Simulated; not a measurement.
Reactions of CH8BNO2Si (`COB(N)O[SiH3]`).

Computed with an electronic-structure code on PBE0-D4/def2-TZVP structures; ΔE is electronic, products minus reactants. CCSD(T)/CBS adds triple-zeta CCSD(T) − MP2 to the extrapolated MP2 energy (def2 sets, frozen cores). This one scheme is used for every species. Functionals use def2-TZVPP. B3LYP here is the variant with VWN-RPA as its local correlation; programs differ in this. Elements past krypton have def2 core potentials. For Br, In outer-core shells are correlated without core-valence functions, which leaves a few kJ/mol of doubt a bond. Scalar relativity is left out up to krypton. One conformer a species, not always the lowest.

| reaction | r2SCAN-D4 (kJ/mol) | B3LYP-D4 (kJ/mol) | ωB97M-V (kJ/mol) | HF/CBS(def2) (kJ/mol) | CCSD(T)/CBS(def2) (kJ/mol) |
| --- | --- | --- | --- | --- | --- |
| `COB(N)O[SiH3]` + H₂S → `NB(S)O[SiH3]` + CH₃OH | 60 | 63 | 64 | 77 | 61 |
| `COB(N)O[SiH3]` + HBr → `[SiH3]Br` + `COB(N)O` | -5 | 3 | -3 | 6 | -3 |
| `COB(N)O[SiH3]` + `[OH][InH][Cl]` → `COB(O)O[SiH3]` + `[NH2][InH][Cl]` | 1 | 3 | -2 | -4 | -2 |
| `COB(N)O[SiH3]` + `CC(C)C` → `CB(N)O[SiH3]` + `COC(C)C` | 126 | 128 | 128 | 141 | 131 |
| `COB(N)O[SiH3]` + `N[SiH]` → `NBO[SiH3]` + `CO[Si]N` | -29 | -28 | -28 | -23 | -28 |
| `COB(N)O[SiH3]` → `COB(N)O` + `[SiH2]` | 342 | 323 | 319 | 326 | 325 |
| `COB(N)O[SiH3]` + `C=C(Cl)O[SiH3]` → `NB(O[SiH3])O[SiH3]` + `C=C(Cl)OC` | -12 | -12 | -11 | -13 | -12 |
| `COB(N)O[SiH3]` + `B[SiH](C)[SiH3]` → `COB(C)N` + `B[SiH]([SiH3])O[SiH3]` | 20 | 16 | 18 | 14 | 16 |
| `COB(N)O[SiH3]` + `FB(S)Cl` → `COB(S)O[SiH3]` + `NB(F)Cl` | -22 | -23 | -23 | -23 | -23 |
| `COB(N)O[SiH3]` + CH₄ → `COB(C)O[SiH3]` + NH₃ | 94 | 95 | 92 | 105 | 89 |

Largest T1 diagnostic: 0.015, for `[OH][InH][Cl]`.

Wall times of runs on species here (2 to 15 atoms): PBE0-D4/def2-TZVPP single point (29 runs), 0.25 to 17 s each on 2 to 4 threads, plus one NVIDIA H100 GPU for 5 of the runs; PBE0-D4/def2-TZVP vibrational analysis (20 runs), 0.9 s to 3.2 min each on 2 to 4 threads, plus one NVIDIA H100 GPU for one of the runs. They ran on various AMD EPYC, Arm Neoverse and Intel Xeon processors (where recorded). Some hosts and some GPUs were shared with other jobs. The program was a development build.
